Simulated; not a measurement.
Reactions of CH5MoNO2, SMILES `[CH3][Mo]([NH2])(=[O])=[O]`.

Program: an electronic-structure code. Geometries: PBE0-D4/def2-TZVP. ΔE: electronic, gas phase. CCSD(T)/CBS is the MP2 limit (def2-TZVPP, def2-QZVPP) plus CCSD(T) − MP2 in def2-TZVPP, frozen cores. This one scheme is used for every species. DFT in def2-TZVPP. Elements past krypton have def2 core potentials. For Mo outer-core shells are correlated without core-valence functions, which leaves a few kJ/mol of doubt a bond. One conformer a species, not always the lowest.

| reaction | PBE-D4 (kcal/mol) | B2PLYP (kcal/mol) | B97M-V (kcal/mol) | CCSD/CBS(def2) (kcal/mol) |
| --- | --- | --- | --- | --- |
| `[CH3][Mo]([NH2])(=[O])=[O]` + NH₃ → `[NH2][Mo]([NH2])(=[O])=[O]` + CH₄ | -17.6 | -18.0 | -18.0 | -15.3 |
| `[CH3][Mo]([NH2])(=[O])=[O]` + H₂O → `[CH3][Mo](=[O])(=[O])[OH]` + NH₃ | -5.9 | -6.4 | -7.7 | -4.8 |
| `[CH3][Mo]([NH2])(=[O])=[O]` + CH₄ → `[CH3][Mo]([CH3])(=[O])=[O]` + NH₃ | 24.3 | 25.0 | 24.8 | 23.4 |
| `[CH3][Mo]([NH2])(=[O])=[O]` + H–F → `[NH2][Mo](=[O])(=[O])[F]` + CH₄ | -33.7 | -34.4 | -37.3 | -29.1 |
| `[CH3][Mo]([NH2])(=[O])=[O]` + H–F → `[CH3][Mo](=[O])(=[O])[F]` + NH₃ | -12.6 | -13.0 | -15.7 | -10.6 |
| `[CH3][Mo]([NH2])(=[O])=[O]` + H₂O → `[NH2][Mo](=[O])(=[O])[OH]` + CH₄ | -25.3 | -26.1 | -27.5 | -21.7 |
| `[CH3][Mo]([NH2])(=[O])=[O]` + HCl → `[CH3][Mo](=[O])(=[O])[Cl]` + NH₃ | -13.1 | -14.5 | -15.1 | -13.2 |
| `[CH3][Mo]([NH2])(=[O])=[O]` + `CO[Si]Cl` → `[CH3][Mo](=[O])(=[O])[Cl]` + `CO[Si]N` | -1.9 | -4.6 | -4.6 | -3.9 |

**Question.** Give the CCSD(T)/CBS values in the same order. (Best estimate.)

**Answer.** Computed: -15.7, -4.7, 23.7, -29.3, -10.2, -22.1, -13.7, -4.0 kcal/mol.

Largest T1 diagnostic: 0.025, for `[CH3][Mo]([CH3])(=[O])=[O]`, so its coupled-cluster energy is less sure.

Wall times of runs on species here (2 to 11 atoms): CCSD(T)/def2-QZVPP single point (5 runs), 0.75 to 10 s each on 2 threads; PBE0-D4/def2-TZVPP single point (15 runs), 0.15 to 11 s each on 2 to 4 threads; PBE0-D4/def2-TZVP relaxation (15 runs), 0.65 to 65 s each on 2 to 4 threads; PBE0-D4/def2-TZVP vibrational analysis (14 runs), 0.8 s to 2 min each on 2 to 4 threads. They ran on various AMD EPYC, Arm Neoverse and Intel Xeon processors (where recorded). Some hosts were shared, and the program was a development build.
